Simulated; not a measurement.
Computed with an electronic-structure code on PBE0-D4/def2-TZVP structures; ΔE is electronic, products minus reactants. CCSD(T)/CBS is the MP2 limit (def2-TZVPP, def2-QZVPP) plus CCSD(T) − MP2 in def2-TZVPP, frozen cores. Functionals use def2-TZVPP. B3LYP here is the variant with VWN-RPA as its local correlation; programs differ in this. HSE06 is defined as in plane-wave codes. For Br, Ga outer-core shells are correlated without core-valence functions, which leaves a few kJ/mol of doubt a bond. Scalar relativity is left out up to krypton.

Reaction (cleavage of the Ga–B bond): `C[B](C)[GaH2]` + HBr → `[GaH2][Br]` + `CBC`

```json
{"level": "LDA (SPW92)", "ΔE (kJ/mol)": "-143.3", "difference from CCSD(T)/CBS": "13.9"}
{"level": "PBE-D4", "ΔE (kJ/mol)": "-147.5", "difference from CCSD(T)/CBS": "9.7"}
{"level": "revPBE-D4", "ΔE (kJ/mol)": "-144.5", "difference from CCSD(T)/CBS": "12.7"}
{"level": "BLYP-D4", "ΔE (kJ/mol)": "-151.4", "difference from CCSD(T)/CBS": "5.8"}
{"level": "r2SCAN-D4", "ΔE (kJ/mol)": "-160.9", "difference from CCSD(T)/CBS": "-3.7"}
{"level": "B97M-V", "ΔE (kJ/mol)": "-159.6", "difference from CCSD(T)/CBS": "-2.4"}
{"level": "PBE0-D4", "ΔE (kJ/mol)": "-156.4", "difference from CCSD(T)/CBS": "0.8"}
{"level": "r2SCANh-D4", "ΔE (kJ/mol)": "-163.0", "difference from CCSD(T)/CBS": "-5.8"}
{"level": "HSE06-D4", "ΔE (kJ/mol)": "-157.0", "difference from CCSD(T)/CBS": "0.2"}
{"level": "BHLYP-D4", "ΔE (kJ/mol)": "-171.4", "difference from CCSD(T)/CBS": "-14.2"}
{"level": "CAM-B3LYP-D4", "ΔE (kJ/mol)": "-161.6", "difference from CCSD(T)/CBS": "-4.4"}
{"level": "ωB97X-V", "ΔE (kJ/mol)": "-162.5", "difference from CCSD(T)/CBS": "-5.3"}
{"level": "B2PLYP", "ΔE (kJ/mol)": "-166.5", "difference from CCSD(T)/CBS": "-9.3"}
{"level": "PBE-QIDH", "ΔE (kJ/mol)": "-166.1", "difference from CCSD(T)/CBS": "-8.9"}
{"level": "PBE", "ΔE (kJ/mol)": "-151.4", "difference from CCSD(T)/CBS": "5.8"}
{"level": "revPBE", "ΔE (kJ/mol)": "-153.3", "difference from CCSD(T)/CBS": "3.9"}
{"level": "BLYP", "ΔE (kJ/mol)": "-159.4", "difference from CCSD(T)/CBS": "-2.2"}
{"level": "r2SCAN", "ΔE (kJ/mol)": "-162.1", "difference from CCSD(T)/CBS": "-4.9"}
{"level": "PBE0", "ΔE (kJ/mol)": "-160.0", "difference from CCSD(T)/CBS": "-2.8"}
{"level": "B3LYP", "ΔE (kJ/mol)": "-165.5", "difference from CCSD(T)/CBS": "-8.3"}
{"level": "r2SCANh", "ΔE (kJ/mol)": "-164.3", "difference from CCSD(T)/CBS": "-7.1"}
{"level": "r2SCAN0", "ΔE (kJ/mol)": "-167.6", "difference from CCSD(T)/CBS": "-10.4"}
{"level": "HSE06", "ΔE (kJ/mol)": "-160.4", "difference from CCSD(T)/CBS": "-3.2"}
{"level": "BHLYP", "ΔE (kJ/mol)": "-176.2", "difference from CCSD(T)/CBS": "-19.0"}
{"level": "CAM-B3LYP", "ΔE (kJ/mol)": "-165.4", "difference from CCSD(T)/CBS": "-8.2"}
{"level": "LC-ωPBE", "ΔE (kJ/mol)": "-158.6", "difference from CCSD(T)/CBS": "-1.4"}
{"level": "RPA@PBE/def2-TZVPP", "ΔE (kJ/mol)": "-151.4", "difference from CCSD(T)/CBS": "5.8"}
{"level": "HF/def2-SVP", "ΔE (kJ/mol)": "-189.0", "difference from CCSD(T)/CBS": "-31.8"}
{"level": "MP2/def2-SVP", "ΔE (kJ/mol)": "-168.6", "difference from CCSD(T)/CBS": "-11.4"}
{"level": "CCSD/def2-SVP", "ΔE (kJ/mol)": "-163.7", "difference from CCSD(T)/CBS": "-6.5"}
{"level": "CCSD(T)/def2-SVP", "ΔE (kJ/mol)": "-161.1", "difference from CCSD(T)/CBS": "-3.9"}
{"level": "HF/def2-TZVPP", "ΔE (kJ/mol)": "-193.9", "difference from CCSD(T)/CBS": "-36.7"}
{"level": "MP2/def2-TZVPP", "ΔE (kJ/mol)": "-164.4", "difference from CCSD(T)/CBS": "-7.2"}
{"level": "SCS-MP2/def2-TZVPP", "ΔE (kJ/mol)": "-166.3", "difference from CCSD(T)/CBS": "-9.1"}
{"level": "CCSD/def2-TZVPP", "ΔE (kJ/mol)": "-160.9", "difference from CCSD(T)/CBS": "-3.7"}
{"level": "CCSD(T)/def2-TZVPP", "ΔE (kJ/mol)": "-157.8", "difference from CCSD(T)/CBS": "-0.6"}
{"level": "HF/def2-QZVPP", "ΔE (kJ/mol)": "-193.9", "difference from CCSD(T)/CBS": "-36.7"}
{"level": "MP2/def2-QZVPP", "ΔE (kJ/mol)": "-164.1", "difference from CCSD(T)/CBS": "-6.9"}
{"level": "SCS-MP2/def2-QZVPP", "ΔE (kJ/mol)": "-166.3", "difference from CCSD(T)/CBS": "-9.1"}
{"level": "CCSD/CBS(def2)", "ΔE (kJ/mol)": "-160.3", "difference from CCSD(T)/CBS": "-3.1"}
{"level": "CCSD(T)/CBS", "ΔE (kJ/mol)": "-157.2", "difference from CCSD(T)/CBS": "0"}
```

Largest T1 diagnostic among the species: 0.012.

In def2-TZVPP, CCSD(T) changes the Hartree–Fock value by +36.1 kJ/mol (the triples alone add +3.1 kJ/mol) and MP2 changes it by +29.5 kJ/mol. The D4 term adds +6.3 kJ/mol with B3LYP and +3.6 kJ/mol with PBE0; it sums over pairs of atoms, weighted by their polarisabilities, and B3LYP, whose exchange is more repulsive, gets the larger term.

CCSD(T)/CBS has its own doubt, a few kJ/mol and more with outer-core shells, so smaller differences from it don't rank the levels.

Wall-clock times of runs on species here (2 to 12 atoms): revPBE-D4/def2-TZVPP single point (4 runs), 0.59 to 2.7 s each on 2 to 4 threads; PBE0-D4/def2-TZVPP single point (4 runs), 0.5 to 3 s each on 2 to 4 threads; CCSD(T)/def2-SVP single point (4 runs), 0.45 to 4.4 s each on 2 to 4 threads; HSE06-D4/def2-TZVPP single point (2 runs), 1.4 to 4.8 s each on 2 threads; CCSD(T)/def2-QZVPP single point, 6.5 s on 2 threads; PBE0-D4/def2-TZVP vibrational analysis (4 runs), 3.5 s to 1.8 min each on 2 to 4 threads. They ran on AMD EPYC 7R13 or AMD EPYC 9R14 (where recorded). Some hosts were shared, and the program was a development build.
